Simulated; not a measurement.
# Ligand exchange: C2H6S + SiH(NH2)2(SiH3) → C2H8SSi + SiH2(NH2)2

Species: C2H6S (ethanethiol) `CCS`, singlet; SiH(NH2)2(SiH3), singlet; C2H8SSi `CCS[SiH3]`, singlet; SiH2(NH2)2, singlet. The partners trade H for SiH3: S–H and Si–SiH3 bonds give way to S–SiH3 and Si–H.

Shapes, held fixed at every level: PBE0-D4/def2-TZVP. Flexible molecules stand in one conformer, not always the lowest. Programs: an electronic-structure code. The zero-point and thermal change to 298 K, harmonic and unscaled (PBE0-D4/def2-TZVP), is +1.5 kJ/mol.

(1) Estimate ΔH(298 K) of this reaction.

Results:

(1) The highest level, CCSD(T)/CBS estimate, gives ΔH(298 K) = -61.8 kJ/mol; the levels span -63.2 to -47.2. The column of differences is taken from that level and isn't an error. No measured value is set beside it here. The CBS estimate extrapolates MP2 from def2-TZVPP and def2-QZVPP and adds CCSD(T) − MP2 in the triple-zeta set, cores frozen. Core time is wall time times threads, on shared x86 and Arm servers, and rough.

```json
{"level": "SPW92/def2-TZVPP", "kind": "LDA", "ΔH(298 K) (kJ/mol)": "-47.2", "less CCSD(T)/CBS estimate": "+14.6", "core time (sum over the molecules)": "24 s"}
{"level": "r2SCAN-D4/def2-TZVPP", "kind": "meta-GGA", "ΔH(298 K) (kJ/mol)": "-57.8", "less CCSD(T)/CBS estimate": "+4.0", "core time (sum over the molecules)": "61 s"}
{"level": "BHLYP-D4/def2-TZVPP", "kind": "global hybrid", "ΔH(298 K) (kJ/mol)": "-62.6", "less CCSD(T)/CBS estimate": "-0.8", "core time (sum over the molecules)": "47 s"}
{"level": "r2SCAN0-D4/def2-TZVPP", "kind": "global hybrid", "ΔH(298 K) (kJ/mol)": "-60.1", "less CCSD(T)/CBS estimate": "+1.7", "core time (sum over the molecules)": "70 s"}
{"level": "wB97M-V/def2-TZVPP", "kind": "range-separated hybrid", "ΔH(298 K) (kJ/mol)": "-63.2", "less CCSD(T)/CBS estimate": "-1.4", "core time (sum over the molecules)": "2.4 min"}
{"level": "wB97X-V/def2-TZVPP", "kind": "range-separated hybrid", "ΔH(298 K) (kJ/mol)": "-58.1", "less CCSD(T)/CBS estimate": "+3.7", "core time (sum over the molecules)": "98 s"}
{"level": "CCSD/def2-SVP", "kind": "coupled cluster or CI", "ΔH(298 K) (kJ/mol)": "-56.7", "less CCSD(T)/CBS estimate": "+5.1", "core time (sum over the molecules)": "–"}
{"level": "CCSD(T)/CBS estimate", "kind": "coupled cluster or CI", "ΔH(298 K) (kJ/mol)": "-61.8", "less CCSD(T)/CBS estimate": "0.0", "core time (sum over the molecules)": "14 min"}
```

Run times: 32 of the runs behind this (inputs of 9 to 12 atoms) took 0.95 s to 6.6 min of wall time each (median 5.7 s), on 2 to 4 threads of AMD EPYC 7R13 or Intel Xeon Platinum 8259CL (where recorded). Among them: CCSD(T)/def2-SVP single point (4 runs), 1.1 to 11 s each; BHLYP-D4/def2-TZVPP single point (4 runs), 1.5 to 8 s each; r2SCAN-D4/def2-TZVPP single point (4 runs), 2.3 to 9 s each; wB97X-V/def2-TZVPP single point (4 runs), 3.7 to 16 s each; wB97M-V/def2-TZVPP single point (4 runs), 4.5 to 26 s each; PBE0-D4/def2-TZVP vibrational analysis (4 runs), 50 s to 6.6 min each. This isn't a like-for-like benchmark. Some hosts were shared with other jobs. The program was a development build.
